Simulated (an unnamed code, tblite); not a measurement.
Cost and result up the ladder for In5As4H16⁻, a cluster cut from zinc blende InAs (hydrogen-capped) (25 atoms). The state is a singlet with charge -1. Geometry: PBE-D4/def2-SVP.

Cartesian coordinates in Å:
```
In 3.153 -1.050 -0.556
In 1.364 1.380 2.755
In 0.269 2.399 -1.614
In -1.411 -1.818 -2.463
In -3.202 0.612 0.850
As 1.984 1.255 0.151
As 0.798 -2.405 -0.945
As -1.057 0.116 2.488
As -1.772 0.623 -1.416
H 3.946 -1.831 0.800
H 3.874 -0.950 -2.151
H 2.366 0.314 3.724
H 0.959 3.012 3.246
H 0.964 2.256 -3.218
H -0.268 3.926 -0.938
H -0.808 -1.738 -4.106
H -2.662 -2.941 -1.961
H -3.730 2.223 1.293
H -4.242 -0.796 0.967
H 3.183 2.213 0.094
H 1.161 -3.871 -1.219
H 0.252 -2.677 0.458
H -1.608 -0.104 3.903
H -0.719 -1.359 2.261
H -2.794 1.210 -2.400
```

The unnamed code on 2 threads of AMD EPYC 7R13 on a shared host and a share (18 GiB) of an NVIDIA H100 80GB HBM3. Times are rough, summed over both states, and most runs start from the orbitals of an earlier one. PBE0-D4/def2-TZVP serves as the yardstick here, not as an exact answer. The other state is a triplet.

In the def2 sets In takes a core potential; there is no spin–orbit coupling. The xTB rows come from tblite. Single mean-field runs in def2-TZVP are fitted with def2-universal-jkfit. HOMO above LUMO, or a gap near zero within one spin, warns that the state may not be the lowest or that an electron is smeared out.

xTB has no spin-polarisation term.

```csv
level,functions,wall time,vertical triplet (eV),difference from PBE0-D4/def2-TZVP (eV),remarks
GFN2-xTB,97,–,3.85,-0.64,–
GFN1-xTB,113,–,3.44,-1.05,–
PBE-D4/def2-TZVP (with forces),538,22 s,4.06,-0.43,"HOMO above zero (triplet), gap within one spin near zero (triplet)"
PBE0-D4/def2-TZVP,538,26 s,4.49,0.00,HOMO above zero (triplet)
```
